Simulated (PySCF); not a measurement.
Compounds:

A. SMILES C1(c2ccccn2)C[SiH2]C1
B. SMILES C(C)N1N=CC=N1
C. SMILES Cc1cnn(C)n1

Spectrum 1. ¹H NMR (400 MHz, computed): δ 7.49 (s, 1H), 4.18 (s, 3H), 2.46 (s, 3H). ¹³C{¹H} NMR (computed): δ 147.3 (C), 139.0 (CH), 41.3 (CH3), 12.8 (CH3).

Spectrum 2. ¹H NMR (400 MHz, computed): δ 7.64 (s, 2H), 4.53 (q, J = 7.6 Hz, 2H), 1.47 (t, J = 7.6 Hz, 3H). ¹³C{¹H} NMR (computed): δ 138.5 (CH), 51.7 (CH2), 19.5 (CH3).

Spectrum 3. ¹H NMR (400 MHz, computed): δ 8.73 (d, 1H), 8.04 (m, 1H), 7.76 (d, 1H), 7.24 (m, 1H), 5.12 (m, 1H), 4.95 (m, 1H), 4.05 (m, 1H), 2.27 (m, 2H), 1.43 (m, 2H). ¹³C{¹H} NMR (computed): δ 179.2 (C), 153.6 (CH), 142.8 (CH), 125.4 (CH), 125.3 (CH), 45.3 (CH), 19.4 (CH2).

Non-relativistic Hamiltonian, a single conformation, averaged over atoms made equivalent by symmetry, fast rotation or ring inversion, in vacuum. Spin–spin couplings from B3LYP/pcJ-1 (spin–dipole term left out of most H,H and C,H couplings); PBE0/pcSseg-1 with gauge-including orbitals; coordinates at the GFN2-xTB level; PySCF.

δ = σ(ref) − σ, references computed at the same level: ¹H and ¹³C vs TMS. Multiplet labels drop J under 1 Hz and among equivalent protons, and merge close values. Unscaled 3J(H,H) run several per cent high. Where no couplings were computed, multiplicities follow the n + 1 count of equivalent neighbours, and m marks all less simple cases (inequivalent or close neighbours, rings, F or P nearby). Shifts are as computed. Against solution values, carbons near 30 ppm lie about +3 ppm off and those near 130 ppm about +5 ppm. Of 1211 compounds with measured shifts, 218 miss one by over three times the rms of a fit or turn the order of signals round; such compounds aren't used in these exercises.

Problem. Which spectrum belongs to which compound?

Solution. 1–C, 2–B, 3–A.

- Spectrum 1 (C): 4 ¹³C signals; δC 41.3 is a methyl carbon bonded to N; δC 12.8 is a methyl carbon on an aromatic ring.
- Spectrum 2 (B): 3 ¹³C signals; δC 51.7 is an sp3 CH2 bonded to N; δC 19.5 is a methyl carbon.
- Spectrum 3 (A): 7 ¹³C signals; δC 153.6 is an aromatic CH next to a ring nitrogen; δC 45.3 is an sp3 CH on an aromatic ring.

Wall-clock times: PBE0/pcSseg-1 NMR shielding (3 runs, 14 to 21 atoms), 25 to 90 s each; B3LYP/pcJ-1 indirect spin-spin coupling (2 runs, 14 atoms), 2.2 to 2.3 min each. They ran on one thread of Arm Neoverse N1 or Intel Xeon Platinum 8488C (where recorded). This isn't a like-for-like benchmark. Some hosts were shared with other jobs, which can slow a run.
